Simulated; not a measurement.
Reactions of C2H9FSi2 (`CC(F)[SiH2][SiH3]`).

Isolated molecules relaxed with PBE0-D4/def2-TZVP; ΔE leaves out vibrations. CBS: MP2 limit from def2 TZ/QZ plus the TZ coupled-cluster correction, frozen cores. This one scheme is used for every species, atoms too. Functionals use def2-TZVPP. No spin–orbit coupling; open shells (•) take unrestricted orbitals. Spin–orbit coupling would lower the free atoms: a little for C, F, Si. Elements past krypton have def2 core potentials. For In outer-core shells are correlated without core-valence functions, so the limit isn't a true one: a few kJ/mol of doubt a bond, and 10 to 20 or more in all where bonds break to atoms. Each species was taken in one conformer, which may not be the lowest. Close contacts that the SMILES don't draw, and that count in the energies: In···F 2.49 Å in `CC(F)[SiH2][CH2][InH2]`.

```
                                                                          reaction  CCSD(T)/CBS(def2) (kJ/mol)
             `CC(F)[SiH2][SiH3]` + `[CH3][InH2]` → `CC(F)[SiH2][CH2][InH2]` + SiH₄                           ?
                                    `CC(F)[SiH2][SiH3]` → 2 C• + F• + 9 H• + 2 Si•                        4758
                             `CC(F)[SiH2][SiH3]` + H–F → `FC(F)[SiH2][SiH3]` + CH₄                          30
  `CC(F)[SiH2][SiH3]` + `[CH2]1[NH][AlH]1` → `[SiH3][SiH2][N]1[CH2][AlH]1` + `CCF`                           ?
                             `CC(F)[SiH2][SiH3]` + H₂O → `OC(F)[SiH2][SiH3]` + CH₄                          23
`CC(F)[SiH2][SiH3]` + `[OH][Al]([F])[F]` → `[F][Al]([F])[O][SiH3]` + `CC(F)[SiH3]`                           ?
                             `CC(F)[SiH2][SiH3]` + `C#CO` → `C#COC(C)F` + disilane                          18
           `CC(F)[SiH2][SiH3]` + `BN[SiH2]C` → `BN([SiH3])[SiH2]C` + `CC(F)[SiH3]`                         -40
                        `CC(F)[SiH2][SiH3]` → `FC[SiH2][SiH3]` + `[CH2]` (triplet)                         450
                                       `CC(F)[SiH2][SiH3]` → `CC(F)([SiH3])[SiH3]`                          19
```

(1) Fill in the missing values. (An estimate is asked.)

Largest T1 diagnostic: 0.015, for `[CH2]1[NH][AlH]1`.

## Answers

(1) The program gave: `CC(F)[SiH2][SiH3]` + `[CH3][InH2]` → `CC(F)[SiH2][CH2][InH2]` + SiH₄: -52.7 kJ/mol; `CC(F)[SiH2][SiH3]` + `[CH2]1[NH][AlH]1` → `[SiH3][SiH2][N]1[CH2][AlH]1` + `CCF`: -92.3 kJ/mol; `CC(F)[SiH2][SiH3]` + `[OH][Al]([F])[F]` → `[F][Al]([F])[O][SiH3]` + `CC(F)[SiH3]`: -104.0 kJ/mol.

Wall-clock times of runs on species here (2 to 16 atoms): PBE0-D4/def2-TZVPP single point (23 runs), 0.15 to 5 s each on 2 to 4 threads, plus one NVIDIA H100 GPU for 2 of the runs; CCSD(T)/def2-TZVPP single point (23 runs), 0.25 s to 12 min each on 2 to 4 threads, plus one NVIDIA H100 GPU for 4 of the runs; PBE0-D4/def2-TZVP relaxation (23 runs), 0.76 to 49 s each on 2 to 4 threads, plus one NVIDIA H100 GPU for 2 of the runs; PBE0-D4/def2-TZVP vibrational analysis (16 runs), 0.8 s to 3.8 min each on 2 to 4 threads, plus one NVIDIA H100 GPU for 2 of the runs. They ran on various AMD EPYC and Arm Neoverse processors (where recorded). Some hosts and some GPUs were shared, so the times are rough. The program was a development build.
